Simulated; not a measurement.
`CN[SiH2]F` → `[CH2]` (triplet) + `N[SiH2]F` at 298.15 K and 1 bar (formal loss of a carbene).

Isolated molecules relaxed with PBE0-D4/def2-TZVP; ΔE leaves out vibrations. CBS: MP2 limit from def2 TZ/QZ plus the TZ coupled-cluster correction, frozen cores. This one scheme is used for every species. Triplets are unrestricted, without spin–orbit coupling. One conformer a species, not always the lowest.

```tsv
species	CCSD(T)/CBS energy (Eh)	H − E (kJ/mol)	S (J/(mol·K))
`CN[SiH2]F`	-485.32263	214.9	317.2
`[CH2]` (triplet)	-39.09499	55.4	195.3
`N[SiH2]F`	-446.07709	135.8	281.7
```

H − E and S are ideal-gas, rigid-rotor, harmonic terms from PBE0-D4/def2-TZVP, for one conformer and one mirror image of each species, with the whole ground term of open shells counted as degenerate. 1 Eh = 2625.50 kJ/mol, R = 8.31446 J/(mol·K).

Q: By hand: ΔE, ΔH, ΔS and ΔG.

A: ΔE = (-39.09499) + (-446.07709) − (-485.32263) = 0.15055 Eh = 395.3 kJ/mol. Δ(H − E) = 55.4 + 135.8 − 214.9 = -23.7, so ΔH = 371.6 kJ/mol. ΔS = 195.3 + 281.7 − 317.2 = 159.8 J/(mol·K). ΔG = 371.6 − 298.15 × (159.8)/1000 = 324.0 kJ/mol.

Q: By hand: the equilibrium constant, and the temperature at which ΔG would vanish if ΔH and ΔS stayed fixed.

A: log₁₀ K = −ΔG/(RT ln 10) = -56.8. ΔG = 0 at ΔH/ΔS = 2325 K.

The number of gas molecules changes by +1, which sets the sign of ΔS. A doubt of 5 kJ/mol in ΔE shifts log₁₀ K by 0.9 here. Other conformers and mirror images would add mixing entropy, several J/(mol·K) or more a flexible species. A triplet takes part, so the spin changes. These are equilibria of isolated gas molecules and say nothing of rates. Largest T1 diagnostic: 0.011 (customary marks: 0.02 for closed shells, 0.045 for open ones).

Wall-clock times of runs on species here (3 to 10 atoms): PBE0-D4/def2-TZVP relaxation (3 runs), 2.4 to 42 s each; PBE0-D4/def2-TZVP vibrational analysis (3 runs), 1.9 s to 3.2 min each. They ran on 2 threads of AMD EPYC 7R13 (where recorded). Some hosts were shared, and the program was a development build.
